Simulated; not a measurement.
Input (PBE0/def2-SVP):

Input:
```yaml
crystal:
  periodic: [false, false, false]
  atoms:
    - {symbol: C, position_ang: [-2.25443518, -0.24941278, -0.10190078]}
    - {symbol: C, position_ang: [-0.89118174, -0.22730850, 0.09944638]}
    - {symbol: C, position_ang: [-0.06478935, -0.93985510, 1.00955811]}
    - {symbol: C, position_ang: [1.30729088, -0.64122786, 0.91218248]}
    - {symbol: C, position_ang: [1.64589286, 0.28581997, -0.03821199]}
    - {symbol: S, position_ang: [0.18564864, 0.82814991, -0.86831783]}
    - {symbol: H, position_ang: [-2.87857442, -0.89863863, 0.49970303]}
    - {symbol: H, position_ang: [-2.73536334, 0.36592528, -0.84938252]}
    - {symbol: H, position_ang: [-0.47911109, -1.65090964, 1.71296294]}
    - {symbol: H, position_ang: [2.05275261, -1.11217560, 1.54664688]}
    - {symbol: H, position_ang: [2.61325314, 0.67730567, -0.30329017]}
basis:
  gaussian:
    orbitals: def2-SVP
hamiltonian:
  xc: {name: PBE0}
total_charge: -1
```

Output:

```
Functional definition: PBE0
integrals: 0.06 GiB planned
1288 factors; their error is unknown
mean field: 0.46 GiB planned
mean field evaluation 1: about -16076.7897 eV, gradient 5.0e1 eV
mean field evaluation 2: about -16070.3129 eV, gradient 6.7e1 eV
mean field evaluation 4: about -16083.3619 eV, gradient 7.6e0 eV
mean field evaluation 8: about -16083.5195 eV, gradient 1.4e-1 eV
mean field evaluation 16: about -16083.5622 eV, gradient 1.6e-4 eV
mean field -16083.56216548 eV, -591.0600077513 hartree, gradient 6.9e-5 eV, S^2 0.000000; 0 other end points of the search recorded, 0 dependent functions left out
reference -16083.56218700 eV, -591.0600085422 hartree; 26, 26 occupied and 87, 87 virtual orbitals, 1288 factors
Total energy: -16083.56218700 eV, -591.0600085422 hartree
```
